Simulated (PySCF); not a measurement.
## Electronic absorption of 7-fluoro-1H-indole

Species: 7-fluoro-1H-indole, C₈H₆FN.
SMILES: `Fc1cccc2cc[nH]c12`

Theory: TDDFT CAM-B3LYP/def2-SVPD, vertical, gas phase, core orbitals frozen in the response (PySCF 2.14.0, density-fitted response routines). Isolated species at its PBE0-D3(BJ)/def2-SVP geometry, gas phase.

Q: List the vertical singlet excitations with oscillator strengths and describe the spectrum.

A: 

```csv
state,E (eV),E (kJ/mol),λ (nm),f,|μ| (D),symmetry,"main configurations (H = HOMO, L = LUMO)"
S1,5.05,488,245.3,0.042,1.47,A′,"H→L (42%), H-1→L (32%), H→L+2 (18%)"
S2,5.19,501,238.7,0.084,2.06,A′,"H→L (47%), H-1→L (25%), H→L+2 (22%)"
S3,5.90,569,210.2,0.0018,0.28,–,H→L+1 (93%)
S4,6.40,617,193.9,0.686,5.32,A′,"H→L+2 (55%), H-1→L (36%)"
S5,6.43,620,192.9,0.0038,0.40,A″,H-1→L+1 (82%)
S6,6.50,627,190.7,0.0000,0.04,–,H→L+3 (87%)
```

The lowest singlet comes at 245 nm (488 kJ/mol) in the ultraviolet; it is of moderate strength; its leading configuration is HOMO→LUMO (42%). The strongest level in the table is S4 at 6.40 eV (194 nm, f = 0.686). Löwdin shares by element: HOMO carbon 44% or more, nitrogen 12% (atoms not listed hold the other 45%); LUMO carbon 58% or more (atoms not listed hold the other 42%). Orbital energies (eV): HOMO-3 -11.21, HOMO-2 -9.41, HOMO-1 -7.88, HOMO -7.30, LUMO 0.55, LUMO+1 1.26, LUMO+2 1.41. Of the 6 states listed, 3 reach f = 0.01 and 1 stays under 0.0005. The oscillator strengths of these states sum to 0.817; summed over the whole spectrum of an exact calculation they would give the number of electrons, 70 (Thomas–Reiche–Kuhn). Symmetry labels in Cs follow from the direction of the transition dipole and are given only for states with f of 0.002 or more. Singlets were solved by full linear response.

Run time: the TDDFT CAM-B3LYP/def2-SVPD run behind this (16 atoms in its input) took 74 s (wall time) on one thread (processor not recorded).
